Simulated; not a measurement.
One change: `B/N=C(/C)Cl` becomes `BN=CC`.

PBE0-D4/def2-TZVP geometries, multiplicity 1.

| property | `B/N=C(/C)Cl` |
| --- | --- |
| LUMO energy (ωB97M-V/def2-TZVPP) / eV | 1.27 |
| size of the dipole moment (ωB97M-V/def2-TZVPP) / D | 2.25 |
| LUMO energy (B3LYP/def2-TZVPP) / eV | -0.92 |
| zero-point energy (PBE0-D4/def2-TZVP) / kJ/mol | 186.5 |
| HOMO–LUMO gap (PBE0/def2-TZVPP) / eV | 7.48 |
| size of the dipole moment (PBE/def2-TZVPP) / D | 2.20 |

What does the change do to each property? (Best estimate.)

The program gave:
```
                                          property  `BN=CC`  shift
             LUMO energy (ωB97M-V/def2-TZVPP) / eV     1.73   0.46
size of the dipole moment (ωB97M-V/def2-TZVPP) / D     2.79   0.54
               LUMO energy (B3LYP/def2-TZVPP) / eV    -0.71   0.21
    zero-point energy (PBE0-D4/def2-TZVP) / kJ/mol    209.6   23.1
              HOMO–LUMO gap (PBE0/def2-TZVPP) / eV     7.26  -0.22
    size of the dipole moment (PBE/def2-TZVPP) / D     2.72   0.52
```

With PBE0 the HOMO rises by 0.46 eV and the LUMO rises by 0.23 eV, so the gap narrows by about 0.23 eV. PBE moves the HOMO by 0.47 eV and ωB97M-V by 0.32 eV. Dipoles are sizes alone; their direction can turn.

Positive LUMOs are unbound, so they and the gaps depend on the basis.

B3LYP here is the variant with VWN-RPA as its local correlation; programs differ in this.

Wall-clock times of runs on species here (10 atoms): PBE0-D4/def2-TZVPP single point (2 runs), 1.9 to 2 s each; B97M-V/def2-TZVPP single point (2 runs), 6 to 7.5 s each; PBE0-D4/def2-TZVP relaxation (2 runs), 17 to 18 s each; PBE0-D4/def2-TZVP vibrational analysis (2 runs), 89 s to 1.7 min each. They ran on 2 to 4 threads of Arm Neoverse V2. The hosts were shared with other jobs. The program was a development build.
